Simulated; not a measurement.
`BN(C)[SiH2]C` + H₂ → `BN(C)[SiH3]` + CH₄ at 400 K and 1 bar (hydrogenolysis of the Si–C bond).

Isolated molecules relaxed with PBE0-D4/def2-TZVP; ΔE leaves out vibrations. CCSD(T)/CBS adds triple-zeta CCSD(T) − MP2 to the extrapolated MP2 energy (def2 sets, frozen cores). This one scheme is used for every species. One conformer a species, not always the lowest.

| species | CCSD(T)/CBS energy (Eh) | H − E (kJ/mol) | S (J/(mol·K)) |
| --- | --- | --- | --- |
| `BN(C)[SiH2]C` | -450.75646 | 354.4 | 402.4 |
| H₂ | -1.17544 | 38.0 | 139.0 |
| `BN(C)[SiH3]` | -411.47782 | 271.1 | 354.8 |
| CH₄ | -40.46206 | 131.3 | 197.2 |

H − E and S are ideal-gas, rigid-rotor, harmonic terms from PBE0-D4/def2-TZVP, for one conformer and one mirror image of each species. For small species the MP2-based limit differs from directly extrapolated CCSD(T) by up to some mEh (0.8 for H₂); such offsets cancel only in part. 1 Eh = 2625.50 kJ/mol, R = 8.31446 J/(mol·K).

By hand: ΔE, ΔH, ΔS and ΔG.

ΔE = (-411.47782) + (-40.46206) − (-450.75646) − (-1.17544) = -0.00798 Eh = -21.0 kJ/mol. Δ(H − E) = 271.1 + 131.3 − 354.4 − 38.0 = 10.0, so ΔH = -11.0 kJ/mol. ΔS = 354.8 + 197.2 − 402.4 − 139.0 = 10.6 J/(mol·K). ΔG = -11.0 − 400 × (10.6)/1000 = -15.2 kJ/mol.

By hand: the equilibrium constant, and the temperature at which ΔG would vanish if ΔH and ΔS stayed fixed.

log₁₀ K = −ΔG/(RT ln 10) = 2.0. ΔH and −TΔS have one sign here, so there is no such temperature.

TΔS isn't small against ΔH here. A doubt of 5 kJ/mol in ΔE shifts log₁₀ K by 0.7 here. Other conformers and mirror images would add mixing entropy, several J/(mol·K) or more a flexible species. Modes under 60 cm⁻¹, often nearly free rotors, make the harmonic entropy too high. These are equilibria of isolated gas molecules and say nothing of rates. Largest T1 diagnostic: 0.012 (customary marks: 0.02 for closed shells, 0.045 for open ones).

ΔS is within the doubt of such terms, so its sign, and with it that verdict, could turn.

Wall times of runs on species here (2 to 15 atoms): PBE0-D4/def2-TZVP relaxation (4 runs), 0.15 to 52 s each; PBE0-D4/def2-TZVP vibrational analysis (4 runs), 0.15 s to 3.8 min each. They ran on 2 to 4 threads of Arm Neoverse V2 (where recorded). Some hosts were shared, so the times are rough. The program was a development build.
